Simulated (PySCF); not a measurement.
Be (SMILES [Be+]), charge +1, doublet; CASSCF(3,4)/6-31G* (PySCF).

Starting point, a job that works:

The PySCF input:
```python
from pyscf import gto, scf, mcscf
import numpy

mol = gto.Mole()
mol.atom = '''
    Be    0.00000000    0.00000000    0.00000000
'''
mol.basis = '6-31g*'
mol.charge = 1
mol.spin = 1
mol.verbose = 4
mol.build()

mf = scf.ROHF(mol)
mf.kernel()
mc = mcscf.CASSCF(mf, 4, 3)
mc.fix_spin_(ss=0.75)
mc.kernel()
occ = numpy.linalg.eigvalsh(mc.fcisolver.make_rdm1(mc.ci, mc.ncas, mc.nelecas))[::-1]
ss = mc.fcisolver.spin_square(mc.ci, mc.ncas, mc.nelecas)[0]
print('natural occupations', occ.round(4), ' <S^2>', round(ss, 4))
```

It converges to -14.27587 Eh.

Edit:
```diff
 mf.kernel()
-mc = mcscf.CASSCF(mf, 4, 3)
+mc = mcscf.CASSCF(mf, 4, 4)
 mc.fix_spin_(ss=0.75)
```

Predict the outcome of the edited job.

The active electrons leave an odd number for the core. The run stops with an error: `AssertionError`.

Edit:
```diff
 mc.fix_spin_(ss=0.75)
+mc.max_cycle_macro = 1
 mc.kernel()
```

What does the program do after this edit?

max_cycle_macro is too small. The run doesn't converge: `1-step CASSCF not converged,   1 macro ( 21 JK   4 micro) steps`.
